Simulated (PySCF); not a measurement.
# NQR parameters of `CC#[N]->[Au][N]=C=S`, C$_{3}$H$_{3}$AuN$_{2}$S

Cartesian coordinates in Å; atom numbers follow the order of the lines, from 1:
```xyz
10

Au    0.0415    0.0138   -1.4676
N     0.0357    0.0081    0.4947
C     0.0229    0.0015    1.6475
C     0.0043   -0.0077    3.0928
H     0.9058    0.4880    3.4823
H    -0.0229   -1.0443    3.4592
H    -0.8854    0.5261    3.4576
N     0.0435    0.0173   -3.3991
C     0.0097   -0.0186   -4.5836
S    -0.0306   -0.0610   -6.1795
```

Level of theory for the field gradients with picture change: PBE0/pcSseg-1 (x2c-TZVPall-2c with s functions decontracted on Au, pcSseg-1 with s functions decontracted on S), 2c X2C, spin–orbit coupling included (SNSO), gas phase, finite nuclei, PBE0-D3(BJ)/def2-SVP geometry (PySCF integrals, density fitting).

Quadrupole moments (barn): 197Au 0.547, 33S -0.0678, 14N 0.02044. Density functionals give field gradients at transition metals only roughly, most of all for d10 centres.

Problem. Give Vzz, the asymmetry η and eQq/h.

Solution. 
| nucleus | atoms | Vzz (au) | η | eQq/h (MHz) |
| --- | --- | --- | --- | --- |
| 197Au | Au1 | -5.930 | 0.00 | -762.2 |
| 33S | S10 | 2.194 | 0.00 | -34.9 |
| 14N | N2 | -0.404 | 0.00 | -1.94 |
| 14N | N8 | 0.166 | 0.00 | 0.80 |

Problem. Where would the pure NQR of 197Au at Au1 lie?

Solution. I = 3/2: ν = ½|eQq/h|(1 + η²/3)^½ = 381 MHz, an estimate for the free molecule; solids mostly lie some per cent lower.

Problem. What do the heavy atoms' gradients become without picture change?

Solution. 
```json
{"atoms": "Au1", "with picture change": "-5.930", "without": "-9.417"}
```

Vzz in au. Without picture change the untransformed operator acts on decoupled orbitals, whose amplitude near the nucleus is too large.

Run time: the PySCF run behind this (10 atoms in its input) took 7.5 min on one thread of Arm Neoverse V2, with a peak memory of 1.8 GiB. The host was shared with other jobs, which can slow a run.
